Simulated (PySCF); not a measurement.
Isomers of H6OSi3. All species are isolated molecules in the gas phase. One relaxed conformer stands for each flexible species; it need not be the lowest. Strings in code marks are SMILES.

Computed with r2SCAN-D4/def2-TZVP in PySCF. Delta-SCF ions had no search for a lower state. Excitations are Tamm–Dancoff values on a coarser integration grid. The basis has no diffuse functions, so Rydberg states are missing or too high.

```csv
species,S1–T1 gap (TDA) (eV),vertical ionisation energy (Delta-SCF) (eV),HOMO (eV),HOMO–LUMO gap (eV),S1 oscillator strength
`[SiH2]1O[SiH2][SiH2]1`,0.98,(withheld),-6.58,5.19,(withheld)
`[SiH2]=[SiH]O[SiH3]` (Si–Si–O–Si torsion 24°),2.45,7.85,-5.36,2.67,0.029
`[SiH3][Si@@H]1O[SiH2]1`,1.40,8.73,-6.04,4.23,0.051
`O[Si]([SiH3])=[SiH2]` (H–O–Si–Si torsion 29°),(withheld),(withheld),-5.23,(withheld),0.005
`O=[Si]([SiH3])[SiH3]`,(withheld),8.96,-6.28,2.96,0.000
`[SiH2]1[SiH]([SiH2]1)O` (H–O–Si–Si torsion 43°),(withheld),8.50,-5.91,(withheld),0.004
`O/[SiH]=[SiH]/[SiH3]` (H–O–Si–Si torsion 22°),2.37,7.86,-5.46,2.79,0.059
`[SiH3]/[SiH]=[SiH]\O` (H–O–Si–Si torsion 156°),2.43,7.75,(withheld),2.69,0.248
"`O[SiH2][SiH]=[SiH2]` (H–O–Si–Si torsion 169°, O–Si–Si–Si torsion -23°)",(withheld),7.73,-5.31,2.73,0.031
`O=[SiH][SiH2][SiH3]` (O–Si–Si–Si torsion 8°),0.57,(withheld),-6.58,3.50,(withheld)
```

Task: What belongs in the gaps?

Result: 
- `[SiH2]1O[SiH2][SiH2]1`, vertical ionisation energy (Delta-SCF) (eV): 9.20
- `[SiH2]1O[SiH2][SiH2]1`, S1 oscillator strength: 0.149
- `O[Si]([SiH3])=[SiH2]` (H–O–Si–Si torsion 29°), S1–T1 gap (TDA) (eV): 2.20
- `O[Si]([SiH3])=[SiH2]` (H–O–Si–Si torsion 29°), vertical ionisation energy (Delta-SCF) (eV): 7.62
- `O[Si]([SiH3])=[SiH2]` (H–O–Si–Si torsion 29°), HOMO–LUMO gap (eV): 2.54
- `O=[Si]([SiH3])[SiH3]`, S1–T1 gap (TDA) (eV): 0.59
- `[SiH2]1[SiH]([SiH2]1)O` (H–O–Si–Si torsion 43°), S1–T1 gap (TDA) (eV): 0.80
- `[SiH2]1[SiH]([SiH2]1)O` (H–O–Si–Si torsion 43°), HOMO–LUMO gap (eV): 3.82
- `[SiH3]/[SiH]=[SiH]\O` (H–O–Si–Si torsion 156°), HOMO (eV): -5.35
- `O[SiH2][SiH]=[SiH2]` (H–O–Si–Si torsion 169°, O–Si–Si–Si torsion -23°), S1–T1 gap (TDA) (eV): 2.41
- `O=[SiH][SiH2][SiH3]` (O–Si–Si–Si torsion 8°), vertical ionisation energy (Delta-SCF) (eV): 9.43
- `O=[SiH][SiH2][SiH3]` (O–Si–Si–Si torsion 8°), S1 oscillator strength: 0.002
